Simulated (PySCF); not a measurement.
Computed with ωB97X-D3(BJ)/def2-TZVP // PBE0-D3(BJ)/def2-SVP run with PySCF 2.14.0. Isolated molecules, 0 K electronic values unless said otherwise. One relaxed conformer stands for a flexible species; it need not be the lowest. Excitations are Tamm–Dancoff values on a coarser integration grid. The basis has no diffuse functions, so Rydberg states are missing or too high.

Reference species (SMILES): `c1c(C(F)(F)F)ccc(c1)C=C` (C–C–C–C torsion 179°) (neutral, multiplicity 1).

| Quantity | Value |
|---|---|
| brightest of the four lowest singlets (TDA) | 7.07 eV |
| HOMO | -9.16 eV |

Changed species: `C=Cc1ccccc1C(F)(F)F` (C–C–C–C torsion 27°).

**Question.** Give the shifts of the brightest of the four lowest singlets (TDA) and HOMO.

**Answer.** the brightest of the four lowest singlets (TDA) drops by 0.05 eV, to 7.02 eV; the HOMO hardly moves.
